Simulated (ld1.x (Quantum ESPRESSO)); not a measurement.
**Pseudopotential generation for Er (Z = 68): ultrasoft, PBE, scalar-relativistic.**

* Element: Er
* Generator: ld1.x (Quantum ESPRESSO) 7.5
* Type: ultrasoft
* Functional: PBE
* Relativity: scalar-relativistic
* Frozen core: [Xe]
* Valence charge: 14
* Reference configuration: 4f12 5d0 6s1 6p0 (charge +1)
* Partial waves: 6s (bound): rcut 2.60, rcutus 3.60 bohr; 6s channel at 4.35 Ry: rcut 2.60, rcutus 3.60 bohr; 6p (bound, empty): rcut 3.05, rcutus 4.25 bohr; 6p channel at 1.3 Ry: rcut 3.05, rcutus 4.25 bohr; 5d (bound, empty): rcut 2.40, rcutus 2.70 bohr; 5d channel at 0.95 Ry: rcut 2.40, rcutus 2.70 bohr; 4f (bound): rcut 0.50, rcutus 0.65 bohr; 4f channel at -0.1 Ry: rcut 0.50, rcutus 0.65 bohr
* Local potential: all-electron potential smoothed inside 2.65 bohr (lloc = -2)
* Core correction: a·sin(br)/r model core inside 0.55 bohr
* Augmentation charge: PSQ, radius 0.55 bohr

Is a potential produced?

No. ld1.x (Quantum ESPRESSO) 7.5 stopped with "chargeps: negative rho": the pseudo-density turned negative during the self-consistent test, most likely because a state had been found with a wrong node count and its wave set to zero before. Before that it printed "Warning: n=1, l=0 expected 0 nodes, found 1".

Cost: the calculation behind this lasted 0.81 s of wall time on one thread (processor not recorded).
